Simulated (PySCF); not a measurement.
## CH6GeOSi: core ionisation energies

Compound: CH6GeOSi.
SMILES with atom numbers: `[O:1]=[CH:2][SiH2:3][GeH3:4]`

Computed with delta-SCF UKS SCAN, pcX-2 on the ionised atom, pcseg-1 elsewhere, spin-free X2C in PySCF 2.14.0. Binding energies are ΔSCF values: E(core-ionised, relaxed orbitals) − E(ground state) at a fixed geometry, referred to the vacuum level.

Problem. List the computed XPS lines with their assignment.

Solution. 
```
atom(s)      environment     level  binding energy (eV)  2p1/2 (eV)  count
    Si3     SiH2 silicon     Si 1s              1846.46           –      1
     O1  carbonyl oxygen      O 1s               538.43           –      1
     C2  carbonyl carbon      C 1s               293.26           –      1
    Si3     SiH2 silicon  Si 2p3/2               106.78      107.40      1
```

Problem. Express the binding energy of Si 1s of Si3 in atomic units and per mole.

Solution. 1846.46 eV = 67.8562 Eh = 178156 kJ/mol.

The unrestricted hole states depart most from a pure doublet (⟨S²⟩ = 0.75; over 0.85 named) for C 1s of C2 (0.88), which makes this value less certain. The 2p values aren't plain energy differences: one relaxed spin-free 2p hole is combined with a matrix within the shell (ground-state 2p orbital-energy differences and spin–orbit coupling). 2p3/2, the mean of its two sublevels, lies a third of the splitting below the shell's mean and 2p1/2 two thirds above it; the statistical areas are 2:1. 2p1/2 minus 2p3/2 (ligand field included): Si 0.62 eV. No level of germanium is listed. Isolated species at its PBE0-D3(BJ)/def2-SVP geometry (one conformer only).

The run took 22 s wall on Arm Neoverse V1, one thread, no GPU (shared host).

Shape of the structure used: `[O:1]=[CH:2][SiH2:3][GeH3:4]`: O1–C2–Si3–Ge4 1°.
